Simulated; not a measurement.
Species: the cerium ion Ce3+. Configuration: [Xe] 4f1. Calculated with a radial shooting solver on a logarithmic mesh with Libxc functionals: scalar-relativistic Kohn-Sham, r2SCAN, spin-polarised, spherical densities, finite nucleus; open shells are filled with parallel spins first (spin-orbit coupling, left out, can overturn this in heavy ions); meta-GGA in the generalised Kohn-Sham scheme; Fermi nuclear charge, rms radius 4.8771 fm.

Unscreened Slater integrals over Kohn-Sham orbitals (eV). They are taken over the spin-up orbitals. Empty in this configuration: 5d.

integral,value
"F0(4f,4f)",23.966
"F2(4f,4f)",11.213
"F4(4f,4f)",6.9971
"F6(4f,4f)",5.0228
"F0(4f,5p)",16.710
"F2(4f,5p)",6.3306
"G2(4f,5p)",3.6680
"G4(4f,5p)",2.7871
"F0(4f,5s)",18.356
"G3(4f,5s)",4.0209
"F0(4f,4d)",27.582
"F2(4f,4d)",12.990
"F4(4f,4d)",8.2361
"G1(4f,4d)",15.350
"G3(4f,4d)",9.5457
"G5(4f,4d)",6.7247
"F0(4f,5d)",13.284
"F2(4f,5d)",4.0350
"F4(4f,5d)",2.1275
"G1(4f,5d)",2.2134
"G3(4f,5d)",1.7659
"G5(4f,5d)",1.3419
"F0(5p,5p)",14.308
"F2(5p,5p)",7.7799
"F0(5p,5s)",15.150
"G1(5p,5s)",10.247
"F0(5p,4d)",17.774
"F2(5p,4d)",5.1763
"G1(5p,4d)",1.4850
"G3(5p,4d)",1.4444
"F0(5p,5d)",12.079
"F2(5p,5d)",6.0595
"G1(5p,5d)",7.1720
"G3(5p,5d)",4.4837
"F0(5s,5s)",16.218
"F0(5s,4d)",19.773
"G2(5s,4d)",2.1976
"F0(5s,5d)",12.517
"G2(5s,5d)",4.7137
"F0(4d,4d)",32.925
"F2(4d,4d)",16.791
"F4(4d,4d)",11.234
"F0(4d,5d)",13.841
"F2(4d,5d)",2.9814
"F4(4d,5d)",1.2918
"G0(4d,5d)",0.68195
"G2(4d,5d)",0.82230
"G4(4d,5d)",0.67909
"F0(5d,5d)",10.730
"F2(5d,5d)",5.7068
"F4(5d,5d)",3.8289

Derived for the open shells (J is the average intra-shell exchange parameter used in DFT+U). 4f: F4/F2 = 0.624, F6/F2 = 0.448, J = (286 F2 + 195 F4 + 250 F6)/6435 = 0.9055 eV.

The run behind this took 0.22 s (wall time) on one thread (processor not recorded).
